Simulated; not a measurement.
`C[CH](O)[GaH2]` + H₂S → `[SH][GaH2]` + `CCO` at 500 K and 1 bar (ligand exchange at a Ga–C bond).

Calculated with an electronic-structure code (gas phase, PBE0-D4/def2-TZVP geometries, no zero-point term in ΔE). CCSD(T)/CBS adds triple-zeta CCSD(T) − MP2 to the extrapolated MP2 energy (def2 sets, frozen cores). This one scheme is used for every species. For Ga outer-core shells are correlated without core-valence functions, which leaves a few kJ/mol of doubt a bond. Scalar relativity is left out up to krypton. Each species was taken in one conformer, which may not be the lowest. Close contacts that the SMILES don't draw, and that count in the energies: Ga···O 2.32 Å in `C[CH](O)[GaH2]`.

```
         species  CCSD(T)/CBS energy (Eh)  H − E (kJ/mol)  S (J/(mol·K))
`C[CH](O)[GaH2]`              -2079.39695           261.6          396.2
             H₂S               -398.97279            57.0          224.0
    `[SH][GaH2]`              -2323.53734            87.2          313.7
           `CCO`               -154.88256           240.4          310.3
```

H − E and S are ideal-gas, rigid-rotor, harmonic terms from PBE0-D4/def2-TZVP, for one conformer and one mirror image of each species. 1 Eh = 2625.50 kJ/mol, R = 8.31446 J/(mol·K).

Problem. By hand: ΔE, ΔH, ΔS and ΔG.

Solution. ΔE = (-2323.53734) + (-154.88256) − (-2079.39695) − (-398.97279) = -0.05016 Eh = -131.7 kJ/mol. Δ(H − E) = 87.2 + 240.4 − 261.6 − 57.0 = 9.0, so ΔH = -122.7 kJ/mol. ΔS = 313.7 + 310.3 − 396.2 − 224.0 = 3.8 J/(mol·K). ΔG = -122.7 − 500 × (3.8)/1000 = -124.6 kJ/mol.

Problem. By hand: the equilibrium constant, and the temperature at which ΔG would vanish if ΔH and ΔS stayed fixed.

Solution. log₁₀ K = −ΔG/(RT ln 10) = 13.0. ΔH and −TΔS have one sign here, so there is no such temperature. One of them is within its doubt of zero, so this could turn.

The number of gas molecules stays the same, so ΔS is small and ΔH decides. A doubt of 5 kJ/mol in ΔE shifts log₁₀ K by 0.5 here. Other conformers and mirror images would add mixing entropy, several J/(mol·K) or more a flexible species. These are equilibria of isolated gas molecules and say nothing of rates. Largest T1 diagnostic: 0.013 (customary marks: 0.02 for closed shells, 0.045 for open ones).

Wall times of runs on species here (3 to 11 atoms): PBE0-D4/def2-TZVP relaxation (4 runs), 0.6 to 58 s each on 2 threads, plus one NVIDIA H100 GPU for one of the runs; PBE0-D4/def2-TZVP vibrational analysis (4 runs), 2.9 to 75 s each on 2 threads, plus one NVIDIA H100 GPU for one of the runs. The processor was AMD EPYC 7R13 (where recorded). Some hosts and some GPUs were shared with other jobs. The program was a development build.
